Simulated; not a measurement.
Consider the redistribution: `[F][Zn][O][SiH3]` + `CBN` → `[NH2][Zn][O][SiH3]` + `CBF`.

Gas-phase electronic energies from the program, PBE0-D4/def2-TZVP geometries. CCSD(T)/CBS is the MP2 limit (def2-TZVPP, def2-QZVPP) plus CCSD(T) − MP2 in def2-TZVPP, frozen cores. This one scheme is used for every species. Functionals use def2-TZVPP. Scalar relativity is left out up to krypton. Each species was taken in one conformer, which may not be the lowest.

(1) Is it downhill or uphill in electronic energy at CCSD(T)/CBS, and by how much? (Estimate.)

(2) What do these levels give: r2SCANh-D4, B2PLYP, LC-ωPBE, CCSD/def2-SVP, CCSD(T)/def2-SVP, SCS-MP2/def2-QZVPP? (An estimate is asked.)

(3) What do rigid-rotor, harmonic-oscillator terms from PBE0-D4/def2-TZVP frequencies (298.15 K, 1 bar) make of the CCSD(T)/CBS value? (Estimate.)

Largest T1 diagnostic among the species: 0.017.

Answers

(1) Computed: Uphill: ΔE = +39.1 kJ/mol.

(2) The calculation gave: r2SCANh-D4 34.9, B2PLYP 34.9, LC-ωPBE 39.1, CCSD/def2-SVP 49.4, CCSD(T)/def2-SVP 48.1, SCS-MP2/def2-QZVPP 38.2 kJ/mol.

(3) The program gave: ΔZPE = -7.0 kJ/mol, ΔH = +34.5 kJ/mol, ΔS = 27 J/(mol·K), ΔG = +26.5 kJ/mol. Modes under 50 cm⁻¹ make the entropy rough.

At CCSD(T), def2-SVP lies +8.9 kJ/mol from the extrapolated value and def2-TZVPP −5.6 kJ/mol. Leaving LDA and LC-ωPBE aside and taking each functional with its dispersion term where it has one, the values, not all of them listed here, spread over 3.6 kJ/mol, from r2SCAN-D4 to revPBE-D4. LDA lies −4.2 kJ/mol from PBE without D4. In def2-TZVPP, CCSD(T) changes the Hartree–Fock value by −7.6 kJ/mol (the triples alone add −1.5 kJ/mol) and MP2 by −10.2 kJ/mol.

Wall times of runs on species here (7 to 9 atoms): CCSD(T)/def2-SVP single point (2 runs), 1.3 to 1.4 s each on 2 threads; PBE-D4/def2-TZVPP single point (4 runs), 1.9 to 2.7 s each on 2 to 4 threads; MP2/def2-QZVPP single point, 12 s on 2 threads; PBE0-D4/def2-TZVP vibrational analysis (4 runs), 48 s to 1.9 min each on 2 to 4 threads. They ran on AMD EPYC 7R13 or Arm Neoverse V1 (where recorded). Some hosts were shared, so the times are rough. The program was a development build.
